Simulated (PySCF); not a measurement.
Isomers of C6H9BGeO, one conformer each; single-point electronic energies without zero-point terms and without any empirical dispersion term.

Computed with PySCF at PBE0/pcSseg-1, non-relativistic, each on one gas-phase PBE0-D3(BJ)/def2-SVP geometry that isn't relaxed in the solvent. The solvent is an IEF-PCM continuum (van der Waals radii × 1.2). The model holds no explicit solvent molecules, cavitation or dispersion. Spin–orbit coupling is left out although an atom past zinc is present.

```
                   isomer  relative energy, gas (kcal/mol)  dipole (D)
`C1=CB([O][GeH3])C=CC=C1`                              0.0        1.29
  `[GeH3][O]C1=CBC=CC=C1`                             35.5        2.05
```

Question: How do the relative energies look in chloroform (ε = 4.711)?

Answer: 
```json
{"isomer": "`C1=CB([O][GeH3])C=CC=C1`", "relative energy, solvent (kcal/mol)": "0.0", "E(solvent) − E(gas) (kcal/mol)": "-2.7", "dipole in solvent (D)": "1.73"}
{"isomer": "`[GeH3][O]C1=CBC=CC=C1`", "relative energy, solvent (kcal/mol)": "35.3", "E(solvent) − E(gas) (kcal/mol)": "-2.9", "dipole in solvent (D)": "2.50"}
```

The order is unchanged. Conformers: `[GeH3:1][O:2][B:3]1[CH:4]=[CH:5][CH:6]=[CH:7][CH:8]=[CH:9]1` with Ge1–O2–B3–C4 -2°; `[GeH3:1][O:2][C:3]1=[CH:4][BH:5][CH:6]=[CH:7][CH:8]=[CH:9]1` with Ge1–O2–C3–C4 0°. `[GeH3][O]C1=CBC=CC=C1` gains most from the continuum, and it has the largest gas-phase dipole. The gains span 0.2 kcal/mol, the gas-phase energies 35.5 kcal/mol.

Timing: 4 timed runs behind this (PBE0/pcSseg-1 NMR shielding; inputs of 18 atoms) needed 55 to 85 s of wall time each, on one thread of Arm Neoverse N1 or Arm Neoverse V1. The hosts were shared, so the times are rough.
